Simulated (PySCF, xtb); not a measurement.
CH₄ClFOSi₂, SMILES Cl[Si@H](F)C([SiH3])=O.

GFN2-xTB in xtb at its own geometry gives an orbital gap of 1.85 eV and a dipole moment of 0.87 D.

Geometry: TPSSh-D3(BJ)/def2-SVP. The structure was generated by enumeration; whether it is a known compound was not checked. One conformer was computed; it need not be the lowest.

Task: What does M06-2X/def2-TZVP (PySCF) give? (An estimate is asked for; the answer gives what the named calculation found.)

Result: gap 6.81 eV (levels -8.32 and -1.50 eV), dipole 0.82 D.
